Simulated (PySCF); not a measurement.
# Unknown compound

The spectra below were simulated for a compound C₆H₁₃B.

1H NMR (400 MHz, computed): δ 4.97 (dq, J = 2.7, 2.0 Hz, 1H), 4.61 (d of sext, J = 2.7, 1.3 Hz, 1H), 2.08 (oct, J = 1.4 Hz, 2H), 1.66 (t, J = 1.7 Hz, 3H), 0.87 (t, J = 1.4 Hz, 6H).

13C{1H} NMR (computed): δ 156.5 (C), 115.3 (CH2), 47.1 (CH2), 27.6 (CH3), 13.9 (CH3).

[PySCF 2.14.0 with density-fitted response routines: NMR shieldings at B3LYP/pcSseg-1/GIAO; coordinates at the PBE0-D3(BJ)/def2-SVP level; J: B3LYP/pcJ-1 (spin–dipole term only in couplings to heteroatoms); single conformer; no relativistic terms; isolated molecule; fast rotation and ring inversion assumed for equivalent nuclei]

Shifts are taken against calculated references (same method and geometry level): TMS for 1H (31.38 ppm) and 13C (179.24 ppm).

Propose a structure and justify it.

Results:


5 carbon signals for 6 carbons: some carbons are equivalent by symmetry or fast rotation. Carbon types of the structure: 1 × C, 2 × CH2, 3 × CH3, which accounts for all hydrogens. δC 156.5: fully substituted alkene carbon; an sp2 carbon of a C=C bond. δC 115.3: terminal =CH2 carbon; as expected for a trigonal carbon in a double bond. δC 47.1: allylic sp3 CH2 bonded to B. δC 27.6: allylic methyl carbon; a saturated carbon with 1 carbon neighbour and no heteroatom attached. δH 4.97, 4.61: hydrogen on a terminal =CH2 carbon; a vinylic proton, deshielded by the sp2 carbon and the C=C anisotropy. δH 2.08: hydrogen on an allylic sp3 CH2 bonded to B; allylic position. δH 1.66: hydrogen on an allylic methyl carbon; allylic position.

Structure: `C=C(C)CB(C)C`.

This is the structure that produced the data.

A carbon bonded to boron is broadened by the quadrupolar boron nucleus and is often missing from a measured spectrum. Multiplet labels drop couplings under 1 Hz and merge nearly equal ones. Shifts are as computed. Against solution values, carbons near 30 ppm lie about +2 ppm off and those near 130 ppm about +6 ppm. Of 1211 compounds with measured shifts, 218 miss one by over three times the rms of a fit or turn the order of signals round; such compounds aren't used in these exercises.

Wall times with 20 atoms in the input: B3LYP/pcSseg-1 NMR shielding, 38 s; B3LYP/pcJ-1 indirect spin-spin coupling, 2.2 min. They ran on one thread (processor not recorded). Each time covers all that its run computed.
